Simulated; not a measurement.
## Nudged elastic band run: BrH$_{5}$OSi

Input:

```yaml
crystal:
  periodic: [false, false, false]
  atoms:
    - { symbol: Si, position_ang: [-0.323329, 0.321339, -0.169657] }
    - { symbol: O, position_ang: [-0.221102, -0.510002, 1.26894] }
    - { symbol: H, position_ang: [-0.946157, -0.490998, 1.875106] }
    - { symbol: H, position_ang: [0.963167, 0.11917, -0.857541] }
    - { symbol: H, position_ang: [-0.558892, 1.761519, 0.078263] }
    - { symbol: H, position_ang: [-1.43671, -0.199098, -0.9945] }
    - { symbol: Br, position_ang: [2.322211, -2.612582, 2.50974] }
    - { symbol: H, position_ang: [1.324114, -1.755547, 1.985849] }
basis:
  gaussian: { orbitals: def2-SVP }
hamiltonian:
  xc: hf
neb:
  order_check: false
  images: 5
  f_tol: 0.05
  max_iterations: 60
  final_atoms:
    - { symbol: Si, position_ang: [0.53924641, -0.00790645, -0.45433098] }
    - { symbol: O, position_ang: [-0.83583566, -0.55563715, 2.45884958] }
    - { symbol: H, position_ang: [-1.34621848, -1.34999347, 2.40183851] }
    - { symbol: H, position_ang: [1.09265542, 0.30865109, -1.78516595] }
    - { symbol: H, position_ang: [0.51145965, 1.19780679, 0.38337206] }
    - { symbol: H, position_ang: [-0.78318693, -0.63378469, -0.60042796] }
    - { symbol: Br, position_ang: [1.94870843, -1.50229855, 0.47138229] }
    - { symbol: H, position_ang: [-0.00352683, -0.82303656, 2.82068244] }
  initial_path:
    images:
      - { positions_ang: [[-0.323329, 0.321339, -0.169657], [-0.221102, -0.510002, 1.26894], [-0.946157, -0.490998, 1.875106], [0.963167, 0.11917, -0.857541], [-0.558892, 1.761519, 0.078263], [-1.43671, -0.199098, -0.9945], [2.322211, -2.612582, 2.50974], [1.324114, -1.755547, 1.985849]] }
      - { positions_ang: [[-0.20555997, 0.24344605, -0.09511682], [-0.16918126, -0.39773713, 1.53425148], [-0.95984259, -0.4932842, 2.02319128], [1.11812399, 0.13063562, -0.69237183], [-0.58737618, 1.61766138, -0.05037737], [-1.16576425, -0.47709531, -0.86741169], [2.00472533, -2.43043865, 1.89611879], [1.08817694, -1.55938675, 1.94791616]] }
      - { positions_ang: [[-0.08779094, 0.1655531, -0.02057664], [-0.11726052, -0.28547226, 1.79956296], [-0.97352819, -0.49557041, 2.17127656], [1.27308098, 0.14210124, -0.52720267], [-0.61586037, 1.47380376, -0.17901774], [-0.8948185, -0.75509262, -0.74032339], [1.68723965, -2.2482953, 1.28249759], [0.85223988, -1.3632265, 1.90998332]] }
      - { positions_ang: [[0.02997809, 0.08766015, 0.05396354], [-0.06533978, -0.17320739, 2.06487444], [-0.98721378, -0.49785661, 2.31936184], [1.42803797, 0.15356685, -0.3620335], [-0.64434455, 1.32994613, -0.3076581], [-0.62387275, -1.03308993, -0.61323508], [1.36975398, -2.06615195, 0.66887638], [0.61630282, -1.16706626, 1.87205048]] }
      - { positions_ang: [[0.1997342, 0.05580462, -0.11546796], [-0.32217174, -0.30068398, 2.19619949], [-1.10688201, -0.78190223, 2.34685406], [1.31624379, 0.2052616, -0.83641098], [-0.25907648, 1.28589969, -0.07731472], [-0.67697748, -0.89998819, -0.60896604], [1.5627388, -1.87820082, 0.60304502], [0.40969294, -1.05238969, 2.18826114]] }
      - { positions_ang: [[0.3694903, 0.02394908, -0.28489947], [-0.5790037, -0.42816056, 2.32752453], [-1.22655025, -1.06594785, 2.37434629], [1.2044496, 0.25695634, -1.31078847], [0.12619158, 1.24185324, 0.15302867], [-0.7300822, -0.76688644, -0.604697], [1.75572361, -1.69024969, 0.53721365], [0.20308305, -0.93771313, 2.50447179]] }
      - { positions_ang: [[0.53924641, -0.00790645, -0.45433098], [-0.83583566, -0.55563715, 2.45884958], [-1.34621848, -1.34999347, 2.40183851], [1.09265542, 0.30865109, -1.78516595], [0.51145965, 1.19780679, 0.38337206], [-0.78318693, -0.63378469, -0.60042796], [1.94870843, -1.50229855, 0.47138229], [-0.00352683, -0.82303656, 2.82068244]] }
```

Launched with:

```bash
$ dft run input.yaml --threads 1 --pin off --max-ram 2048MiB --backend cpu --events-out ev --progress --plain --runs-dir out
```

Output, in part (warnings, iteration lines, the closing report on the highest movable image, with atoms numbered from 0):

```
NEB end point (image 0): max|allowed force component| = 2.127e-2 eV/Å (the criterion of neb.relax_end_points is 1.000e-2)
NEB end point (image 6): max|allowed force component| = 1.643e-2 eV/Å (the criterion of neb.relax_end_points is 1.000e-2)
NEB iter   1: max|band force component| = 4.659e0 eV/Å  barrier→ = 2.7973 eV  barrier← = 2.8090 eV  Δτ_max = 0.1988 Å  (227 SCF iters)
NEB iter   2: max|band force component| = 2.447e0 eV/Å  barrier→ = 1.7750 eV  barrier← = 1.7867 eV  Δτ_max = 0.1982 Å  (149 SCF iters)
NEB iter   3: max|band force component| = 1.543e0 eV/Å  barrier→ = 1.3437 eV  barrier← = 1.3554 eV  Δτ_max = 0.2000 Å  (151 SCF iters)
NEB iter   4: max|band force component| = 2.923e0 eV/Å  barrier→ = 1.8474 eV  barrier← = 1.8591 eV  Δτ_max = 0.0996 Å  (152 SCF iters)
NEB iter   5: max|band force component| = 1.467e0 eV/Å  barrier→ = 1.2824 eV  barrier← = 1.2941 eV  Δτ_max = 0.0987 Å  (153 SCF iters)
NEB iter   6: max|band force component| = 7.240e-1 eV/Å  barrier→ = 1.1803 eV  barrier← = 1.1920 eV  Δτ_max = 0.0496 Å  (152 SCF iters)
NEB iter   7: max|band force component| = 3.992e-1 eV/Å  barrier→ = 1.1701 eV  barrier← = 1.1818 eV  CI = image 3  Δτ_max = 0.1931 Å  (155 SCF iters)
NEB iter   8: max|band force component| = 2.488e0 eV/Å  barrier→ = 1.2682 eV  barrier← = 1.2799 eV  CI = image 3  Δτ_max = 0.0997 Å  (149 SCF iters)
NEB iter   9: max|band force component| = 1.909e0 eV/Å  barrier→ = 1.2363 eV  barrier← = 1.2480 eV  CI = image 3  Δτ_max = 0.1108 Å  (153 SCF iters)
NEB iter  10: max|band force component| = 7.496e-1 eV/Å  barrier→ = 1.1800 eV  barrier← = 1.1917 eV  CI = image 3  Δτ_max = 0.1880 Å  (153 SCF iters)
NEB iter  11: max|band force component| = 5.609e-1 eV/Å  barrier→ = 1.1787 eV  barrier← = 1.1904 eV  CI = image 3  Δτ_max = 0.1921 Å  (152 SCF iters)
NEB iter  12: max|band force component| = 7.734e-1 eV/Å  barrier→ = 1.1545 eV  barrier← = 1.1662 eV  CI = image 3  Δτ_max = 0.0754 Å  (156 SCF iters)
NEB iter  13: max|band force component| = 1.837e-1 eV/Å  barrier→ = 1.1476 eV  barrier← = 1.1593 eV  CI = image 3  Δτ_max = 0.0976 Å  (148 SCF iters)
NEB iter  14: max|band force component| = 1.389e-1 eV/Å  barrier→ = 1.1455 eV  barrier← = 1.1572 eV  CI = image 3  Δτ_max = 0.0985 Å  (150 SCF iters)
NEB iter  15: max|band force component| = 1.428e-1 eV/Å  barrier→ = 1.1442 eV  barrier← = 1.1559 eV  CI = image 3  Δτ_max = 0.0492 Å  (148 SCF iters)
NEB iter  16: max|band force component| = 1.025e-1 eV/Å  barrier→ = 1.1424 eV  barrier← = 1.1540 eV  CI = image 3  Δτ_max = 0.0491 Å  (150 SCF iters)
NEB iter  17: max|band force component| = 1.076e-1 eV/Å  barrier→ = 1.1413 eV  barrier← = 1.1529 eV  CI = image 3  Δτ_max = 0.0245 Å  (148 SCF iters)
NEB iter  18: max|band force component| = 1.353e-1 eV/Å  barrier→ = 1.1412 eV  barrier← = 1.1529 eV  CI = image 3  Δτ_max = 0.0123 Å  (151 SCF iters)
NEB iter  19: max|band force component| = 1.218e-1 eV/Å  barrier→ = 1.1408 eV  barrier← = 1.1525 eV  CI = image 3  Δτ_max = 0.0123 Å  (142 SCF iters)
NEB iter  20: max|band force component| = 1.101e-1 eV/Å  barrier→ = 1.1405 eV  barrier← = 1.1522 eV  CI = image 3  Δτ_max = 0.0122 Å  (133 SCF iters)
NEB iter  21: max|band force component| = 1.166e-1 eV/Å  barrier→ = 1.1403 eV  barrier← = 1.1520 eV  CI = image 3  Δτ_max = 0.0245 Å  (143 SCF iters)
NEB iter  22: max|band force component| = 1.291e-1 eV/Å  barrier→ = 1.1402 eV  barrier← = 1.1519 eV  CI = image 3  Δτ_max = 0.0491 Å  (135 SCF iters)
NEB iter  23: max|band force component| = 1.437e-1 eV/Å  barrier→ = 1.1402 eV  barrier← = 1.1519 eV  CI = image 3  Δτ_max = 0.0956 Å  (131 SCF iters)
NEB iter  24: max|band force component| = 1.026e-1 eV/Å  barrier→ = 1.1401 eV  barrier← = 1.1518 eV  CI = image 3  Δτ_max = 0.1930 Å  (130 SCF iters)
NEB iter  25: max|band force component| = 5.860e-1 eV/Å  barrier→ = 1.1401 eV  barrier← = 1.1518 eV  CI = image 3  Δτ_max = 0.0973 Å  (131 SCF iters)
NEB iter  26: max|band force component| = 1.168e-1 eV/Å  barrier→ = 1.1401 eV  barrier← = 1.1518 eV  CI = image 3  Δτ_max = 0.1918 Å  (133 SCF iters)
NEB iter  27: max|band force component| = 5.768e-1 eV/Å  barrier→ = 1.1401 eV  barrier← = 1.1518 eV  CI = image 3  Δτ_max = 0.0980 Å  (128 SCF iters)
NEB iter  28: max|band force component| = 2.740e-1 eV/Å  barrier→ = 1.1401 eV  barrier← = 1.1518 eV  CI = image 3  Δτ_max = 0.1507 Å  (120 SCF iters)
NEB iter  29: max|band force component| = 9.915e-2 eV/Å  barrier→ = 1.1401 eV  barrier← = 1.1518 eV  CI = image 3  Δτ_max = 0.1676 Å  (122 SCF iters)
NEB iter  30: max|band force component| = 2.151e0 eV/Å  barrier→ = 1.1401 eV  barrier← = 1.1518 eV  CI = image 3  Δτ_max = 0.0925 Å  (122 SCF iters)
NEB iter  31: max|band force component| = 1.086e0 eV/Å  barrier→ = 1.1561 eV  barrier← = 1.1678 eV  CI = image 3  Δτ_max = 0.1700 Å  (154 SCF iters)
NEB iter  32: max|band force component| = 2.281e-1 eV/Å  barrier→ = 1.1427 eV  barrier← = 1.1544 eV  CI = image 3  Δτ_max = 0.1894 Å  (146 SCF iters)
NEB iter  33: max|band force component| = 3.717e-1 eV/Å  barrier→ = 1.1415 eV  barrier← = 1.1532 eV  CI = image 3  Δτ_max = 0.0634 Å  (147 SCF iters)
NEB iter  34: max|band force component| = 7.738e-2 eV/Å  barrier→ = 1.1401 eV  barrier← = 1.1518 eV  CI = image 3  Δτ_max = 0.0899 Å  (138 SCF iters)
NEB iter  35: max|band force component| = 3.964e-1 eV/Å  barrier→ = 1.1403 eV  barrier← = 1.1520 eV  CI = image 3  Δτ_max = 0.0470 Å  (133 SCF iters)
NEB iter  36: max|band force component| = 3.731e-1 eV/Å  barrier→ = 1.1401 eV  barrier← = 1.1518 eV  CI = image 3  Δτ_max = 0.0461 Å  (134 SCF iters)
NEB iter  37: max|band force component| = 7.511e-2 eV/Å  barrier→ = 1.1401 eV  barrier← = 1.1518 eV  CI = image 3  Δτ_max = 0.0918 Å  (133 SCF iters)
NEB iter  38: max|band force component| = 6.919e-2 eV/Å  barrier→ = 1.1401 eV  barrier← = 1.1518 eV  CI = image 3  Δτ_max = 0.0930 Å  (132 SCF iters)
NEB iter  39: max|band force component| = 1.217e-1 eV/Å  barrier→ = 1.1401 eV  barrier← = 1.1518 eV  CI = image 3  Δτ_max = 0.0464 Å  (125 SCF iters)
NEB iter  40: max|band force component| = 1.043e-1 eV/Å  barrier→ = 1.1401 eV  barrier← = 1.1518 eV  CI = image 3  Δτ_max = 0.0928 Å  (127 SCF iters)
NEB iter  41: max|band force component| = 1.406e-1 eV/Å  barrier→ = 1.1401 eV  barrier← = 1.1518 eV  CI = image 3  Δτ_max = 0.0918 Å  (123 SCF iters)
NEB iter  42: max|band force component| = 1.207e-1 eV/Å  barrier→ = 1.1401 eV  barrier← = 1.1518 eV  CI = image 3  Δτ_max = 0.1450 Å  (130 SCF iters)
NEB iter  43: max|band force component| = 1.350e-1 eV/Å  barrier→ = 1.1402 eV  barrier← = 1.1519 eV  CI = image 3  Δτ_max = 0.0753 Å  (130 SCF iters)
NEB iter  44: max|band force component| = 5.665e-2 eV/Å  barrier→ = 1.1402 eV  barrier← = 1.1519 eV  CI = image 3  Δτ_max = 0.0926 Å  (130 SCF iters)
NEB iter  45: max|band force component| = 4.202e-2 eV/Å  barrier→ = 1.1402 eV  barrier← = 1.1519 eV  CI = image 3  Δτ_max = 0.0000 Å  (298 SCF iters)
Total energy: -79964.80210058 eV, -2938.6522751066 hartree
Atom 0 at     0.159884    -0.172115    -0.044769 Å, force    -0.009478    -0.006258     0.001720 eV/Å
Atom 1 at    -0.122806    -0.358924     1.839195 Å, force    -0.001252    -0.007844     0.024496 eV/Å
Atom 2 at    -0.774390     0.121616     2.338838 Å, force     0.006487    -0.005373     0.001079 eV/Å
Atom 3 at     1.404540     0.470890    -0.476242 Å, force     0.001342    -0.006085     0.001866 eV/Å
Atom 4 at    -0.767671     1.000445     0.117951 Å, force     0.004313    -0.000850    -0.006002 eV/Å
Atom 5 at    -0.602581    -1.039218    -0.949445 Å, force     0.000290     0.005979    -0.000614 eV/Å
Atom 6 at     1.558951    -2.265591     0.598980 Å, force     0.008731     0.001060    -0.002778 eV/Å
Atom 7 at     0.267376    -1.123302     2.271694 Å, force    -0.010432     0.019372    -0.019768 eV/Å
Dipole moment:    -0.777774     0.707233     0.704395 e Å
```

The run converged. The profile has 2 maxima (images 3, 5) with wells between them (image 4): this band takes more than one step, which may be the mechanism or a detour left from its start path. A vibrational analysis at the climbing image gives one clearly imaginary mode, 69i cm⁻¹: a first-order saddle point. The orbitals stay closed-shell, which can raise the energy where a bond breaks towards radicals; this wasn't checked here.

Final band (atoms are numbered from 1 in the order of the input):

```json
{"image": "0", "path coordinate (Å)": "0.00", "energy (eV)": "0.00", "Si1–O2 (Å)": "1.66", "Br7–H8 (Å)": "1.42", "Si1–Br7 (Å)": "4.77"}
{"image": "1", "path coordinate (Å)": "1.31", "energy (eV)": "0.01", "Si1–O2 (Å)": "1.66", "Br7–H8 (Å)": "1.42", "Si1–Br7 (Å)": "4.45"}
{"image": "2", "path coordinate (Å)": "2.62", "energy (eV)": "0.25", "Si1–O2 (Å)": "1.68", "Br7–H8 (Å)": "1.44", "Si1–Br7 (Å)": "3.43"}
{"image": "3", "path coordinate (Å)": "3.93", "energy (eV)": "1.14", "Si1–O2 (Å)": "1.91", "Br7–H8 (Å)": "2.40", "Si1–Br7 (Å)": "2.60"}
{"image": "4", "path coordinate (Å)": "6.23", "energy (eV)": "0.00", "Si1–O2 (Å)": "3.16", "Br7–H8 (Å)": "2.94", "Si1–Br7 (Å)": "2.25"}
{"image": "5", "path coordinate (Å)": "8.52", "energy (eV)": "0.08", "Si1–O2 (Å)": "3.86", "Br7–H8 (Å)": "3.91", "Si1–Br7 (Å)": "2.24"}
{"image": "6", "path coordinate (Å)": "10.82", "energy (eV)": "-0.01", "Si1–O2 (Å)": "3.27", "Br7–H8 (Å)": "3.13", "Si1–Br7 (Å)": "2.25"}
```

Run time: 5.8 min on 1 thread of Arm Neoverse V1, on a shared host, peak memory 0.19 GiB.
